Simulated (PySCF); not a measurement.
Compound: C₆H₄F₂.
Atom-mapped SMILES: `[F:1][c:2]1[cH:3][cH:4][cH:5][cH:6][c:7]1[F:8]` (hydrogens: H9 on C3; H10 on C4; H11 on C5; H12 on C6)

Computed with PySCF at wB97X-D/pcSseg-2, non-relativistic, on one gas-phase PBE0-D3(BJ)/def2-TZVP geometry that isn't relaxed in the solvent. The solvent is an IEF-PCM continuum (cavity from Bondi-type radii × 1.2). Specific hydrogen bonds and non-electrostatic terms are outside this model.

Gas phase at wB97X-D/pcSseg-2: HOMO -9.10 eV, LUMO 1.08 eV, dipole 2.53 D.

Question: What does the continuum do to the energy, the frontier levels and the dipole at wB97X-D/pcSseg-2 in chloroform?

Answer: 
| solvent | ε | E(solvent) − E(gas) (kcal/mol) | polarisation term (kcal/mol) | distortion of the solute (kcal/mol) | HOMO (eV) | LUMO (eV) | dipole (D) |
| --- | --- | --- | --- | --- | --- | --- | --- |
| chloroform | 4.711 | -2.33 | -2.59 | 0.26 | -9.04 | 1.20 | 3.05 |

Polarisation term: ½ Σ q·V over the induced surface charges. Distortion: the rise of the solute's own energy as its density leaves the gas-phase optimum.

Question: Which radius a makes the point-dipole formula ΔE = −[(ε − 1)/(2ε + 1)]·μ²/a³ give the value in chloroform, with the gas-phase dipole?

Answer: μ = 0.996 au and |ΔE| = 0.00371 Eh give a = 2.42 Å; the farthest nucleus lies 2.67 Å from the centroid of the nuclei, so such a sphere wouldn't even hold the nuclei. The formula assumes a rigid point dipole at the centre of a sphere.

Hardware: an Intel Xeon Platinum 8375C at 2.90 GHz with 2 threads, no GPU, on a shared host. Cost: 75 s wall, 2.7 min CPU, 2.6 GiB resident at most. This is the whole shielding run at wB97X-D/pcSseg-2 in chloroform, SCF included.

wB97X-D is run here without its empirical dispersion term; that term would change no orbital, density or response property at a fixed geometry.
